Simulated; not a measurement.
`[CH3][GeH2][C]#C[SiH](C)F` + `N[SiH](O)O` → `C[SiH](F)N[SiH](O)O` + `C#[C][GeH2][CH3]`  (ligand exchange at the Si–C bond)

Computed with an electronic-structure code on PBE0-D4/def2-TZVP structures; ΔE is electronic, products minus reactants. CCSD(T)/CBS adds triple-zeta CCSD(T) − MP2 to the extrapolated MP2 energy (def2 sets, frozen cores). This one scheme is used for every species. DFT in def2-TZVPP. B3LYP here is the variant with VWN-RPA as its local correlation; programs differ in this. For Ge outer-core shells are correlated without core-valence functions, which leaves a few kJ/mol of doubt a bond. Scalar relativity is left out up to krypton. One conformer a species, not always the lowest.

```
             level  ΔE (kcal/mol)  difference from CCSD(T)/CBS
            PBE-D4           -7.4                          1.5
         r2SCAN-D4           -8.5                          0.4
           PBE0-D4           -8.2                          0.7
          B3LYP-D4           -8.8                          0.1
           ωB97X-V           -9.4                         -0.5
           ωB97M-V           -9.8                         -0.9
            B2PLYP           -7.9                          1.0
               PBE           -6.5                          2.4
            r2SCAN           -8.2                          0.7
              PBE0           -7.4                          1.5
             B3LYP           -7.3                          1.6
     HF/def2-TZVPP           -8.6                          0.3
    MP2/def2-TZVPP           -8.4                          0.5
SCS-MP2/def2-TZVPP           -8.2                          0.7
   CCSD/def2-TZVPP           -9.0                         -0.1
CCSD(T)/def2-TZVPP           -8.9                          0.0
     HF/def2-QZVPP           -8.7                          0.2
    MP2/def2-QZVPP           -8.4                          0.5
SCS-MP2/def2-QZVPP           -8.3                          0.6
      HF/CBS(def2)           -8.7                          0.2
     MP2/CBS(def2)           -8.4                          0.5
    CCSD/CBS(def2)           -9.0                         -0.1
       CCSD(T)/CBS           -8.9                            0
```

Largest T1 diagnostic among the species: 0.012.

The D4 term adds −1.6 kcal/mol with B3LYP and −0.8 kcal/mol with PBE0; it sums over pairs of atoms, weighted by their polarisabilities, and B3LYP, whose exchange is more repulsive, gets the larger term. From PBE to PBE0 (25 % exact exchange), in def2-TZVPP and without D4, ΔE moves by −0.9 kcal/mol.

CCSD(T)/CBS has its own doubt, a few kJ/mol and more with outer-core shells, so smaller differences from it don't rank the levels.

Wall-clock times of runs on species here (9 to 16 atoms): PBE-D4/def2-TZVPP single point (4 runs), 1.9 to 6.5 s each on 2 to 4 threads, plus one NVIDIA H100 GPU for 2 of the runs; wB97X-V/def2-TZVPP single point (4 runs), 2.8 to 9.5 s each on 2 to 4 threads, plus one NVIDIA H100 GPU for 2 of the runs; MP2/def2-QZVPP single point (3 runs), 4.5 to 18 s each on 2 to 4 threads, plus one NVIDIA H100 GPU for 2 of the runs; PBE0-D4/def2-TZVP vibrational analysis (3 runs), 1.7 to 5.2 min each on 2 to 4 threads, plus one NVIDIA H100 GPU for one of the runs. They ran on AMD EPYC 7R13 or Arm Neoverse V1 (where recorded). Some hosts and some GPUs were shared, so the times are rough. The program was a development build.
